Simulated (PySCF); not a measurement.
Computed with PBE-D3(BJ)/def2-TZVP // TPSS-D3(BJ)/def2-SVP in PySCF. All species are isolated molecules in the gas phase. One relaxed conformer stands for a flexible species; it need not be the lowest. 

Reference species: [Zn(NH2)(CH3)] (neutral, multiplicity 1).

```
Item                                                           Result
------------------------------------------------------------  -------
mean distance from the central atom to its bonded neighbours  1.888 Å
charge on the central atom (meta-Löwdin)                       1.03 e
```

Changed species: [Zn(NH2)2] (Y = NH2; the reference has Y = CH3).

Question: Predict the effect on the mean distance from the central atom to its bonded neighbours and charge on the central atom (meta-Löwdin).

Answer: the mean distance from the central atom to its bonded neighbours decreases by 0.058 Å, to 1.830 Å; the charge on the central atom (meta-Löwdin) rises by 0.04 e, to 1.07 e.
